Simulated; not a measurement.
Reactions of C$_{2}$H$_{6}$F$_{3}$HfN, SMILES `C[N](C)[Hf]([F])([F])[F]`.

Program: an electronic-structure code. Geometries: PBE0-D4/def2-TZVP. ΔE: electronic, gas phase. CCSD(T)/CBS is the MP2 limit (def2-TZVPP, def2-QZVPP) plus CCSD(T) − MP2 in def2-TZVPP, frozen cores. This one scheme is used for every species. Functionals use def2-TZVPP. Triplets are unrestricted, without spin–orbit coupling. Elements past krypton have def2 core potentials. For Ge, Hf, In outer-core shells are correlated without core-valence functions, which leaves a few kJ/mol of doubt a bond. Scalar relativity is left out up to krypton. Each species was taken in one conformer, which may not be the lowest.

```json
{"reaction": "`C[N](C)[Hf]([F])([F])[F]` → `[CH2]` (triplet) + `C[NH][Hf]([F])([F])[F]`", "MP2/CBS(def2) (kJ/mol)": "424", "PBE0-D4 (kJ/mol)": "409", "CCSD(T)/CBS(def2) (kJ/mol)": "411"}
{"reaction": "`C[N](C)[Hf]([F])([F])[F]` + H₂O → `[OH][Hf]([F])([F])[F]` + `CNC`", "MP2/CBS(def2) (kJ/mol)": "-59", "PBE0-D4 (kJ/mol)": "-63", "CCSD(T)/CBS(def2) (kJ/mol)": "-61"}
{"reaction": "`C[N](C)[Hf]([F])([F])[F]` + `CC[N](C)[InH2]` → `CC[N](C)[Hf]([F])([F])[F]` + `C[N](C)[InH2]`", "MP2/CBS(def2) (kJ/mol)": "2", "PBE0-D4 (kJ/mol)": "0", "CCSD(T)/CBS(def2) (kJ/mol)": "1"}
{"reaction": "`C[N](C)[Hf]([F])([F])[F]` + HCl → `[F][Hf]([F])([F])[Cl]` + `CNC`", "MP2/CBS(def2) (kJ/mol)": "-86", "PBE0-D4 (kJ/mol)": "-92", "CCSD(T)/CBS(def2) (kJ/mol)": "-87"}
{"reaction": "`C[N](C)[Hf]([F])([F])[F]` + `[GeH3][c]1ccccc1` → `[F][Hf]([F])([F])[c]1ccccc1` + `C[N](C)[GeH3]`", "MP2/CBS(def2) (kJ/mol)": "94", "PBE0-D4 (kJ/mol)": "92", "CCSD(T)/CBS(def2) (kJ/mol)": "91"}
```

Largest T1 diagnostic: 0.017, for `C[N](C)[InH2]`.

Wall-clock times of runs on species here (2 to 16 atoms): CCSD(T)/def2-QZVPP single point (3 runs), 0.95 to 5.5 s each on 2 threads; PBE0-D4/def2-TZVP vibrational analysis (14 runs), 0.8 s to 3.5 min each on 2 to 8 threads, plus one NVIDIA H100 GPU for 4 of the runs. They ran on various AMD EPYC, Arm Neoverse and Intel Xeon processors (where recorded). Some hosts and some GPUs were shared with other jobs. The program was a development build.
